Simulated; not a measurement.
All-electron atom: neutral meitnerium in [Rn] 5f14 6d7 7s2 (a chosen configuration; the ground configuration is not known). Method: Dirac Kohn-Sham, LDA (Slater exchange, Perdew-Wang correlation), spin-unpolarised, spherical densities, point nucleus; open shells fill j = l - 1/2 first; computed with a radial shooting solver on a logarithmic mesh with Libxc functionals.

Unscreened Slater integrals over Kohn-Sham orbitals (eV). Large and small components are both included.

integral          value
F0(6d5/2,6d5/2)  11.872
F2(6d5/2,6d5/2)  6.0991
F4(6d5/2,6d5/2)  4.0045
F0(6d5/2,6d3/2)  12.410
F2(6d5/2,6d3/2)  6.3794
G2(6d5/2,6d3/2)  6.3428
G4(6d5/2,6d3/2)  4.1805
F0(6d5/2,7s1/2)  10.099
G2(6d5/2,7s1/2)  3.9604
F0(6d5/2,6p3/2)  14.088
F2(6d5/2,6p3/2)  6.6343
G1(6d5/2,6p3/2)  7.4230
G3(6d5/2,6p3/2)  4.6240
F0(6d3/2,6d3/2)  13.027
F2(6d3/2,6d3/2)  6.7665
F0(6d3/2,7s1/2)  10.391
G2(6d3/2,7s1/2)  3.5728
F0(6d3/2,6p3/2)  15.020
F2(6d3/2,6p3/2)  7.4297
G1(6d3/2,6p3/2)  8.7976
G3(6d3/2,6p3/2)  5.4754
F0(7s1/2,7s1/2)  9.1348
F0(7s1/2,6p3/2)  11.169
G1(7s1/2,6p3/2)  1.5569
F0(6p3/2,6p3/2)  18.406
F2(6p3/2,6p3/2)  10.060

The run behind this took 0.22 s of wall time on one thread (processor not recorded).
